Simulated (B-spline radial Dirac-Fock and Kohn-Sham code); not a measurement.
**Elastic and transport cross sections of dubnium for electrons**

Calculated with a radial atomic solver, using relativistic (Dirac) partial waves in the static field of the Dirac-Fock atom with Furness-McCarthy exchange, without polarisation or absorption potentials. Below a few hundred eV the neglected polarisation potential matters, most of all at small angles. σ_tr1 and σ_tr2 weight the cross section with 1 − P₁ and 1 − P₂ of cos θ; "backward" is the share scattered beyond 90°.

| energy (eV) | σ (a₀²) | σ_tr1 (a₀²) | σ_tr2 (a₀²) | σ/σ_tr1 | backward (%) |
| --- | --- | --- | --- | --- | --- |
| 50 | 51.9 | 11.4 | 19.3 | 4.54 | 7.1 |
| 51.3 | 51.5 | 11.0 | 18.6 | 4.67 | 6.9 |
| 68.3 | 47.3 | 8.33 | 12.1 | 5.68 | 6.2 |
| 74.2 | 45.8 | 8.17 | 10.7 | 5.61 | 6.7 |
| 100 | 39.4 | 9.86 | 8.70 | 4.00 | 11 |
| 121 | 33.5 | 11.8 | 9.62 | 2.85 | 17 |
| 187 | 18.2 | 9.21 | 8.29 | 1.98 | 25 |
| 191 | 17.8 | 8.90 | 8.07 | 2.00 | 25 |
| 200 | 16.9 | 8.23 | 7.59 | 2.06 | 24 |
| 268 | ? | ? | ? | ? | ? |
| 300 | 14.5 | 4.56 | 5.40 | 3.19 | 12 |

**Question.** Fill in the row for 268 eV.

**Answer.** σ = 14.6 a₀², σ_tr1 = 5.16 a₀², σ_tr2 = 5.62 a₀², σ/σ_tr1 = 2.84, backward 15 %. The ratio σ/σ_tr1 is roughly the number of elastic collisions that randomise the direction.
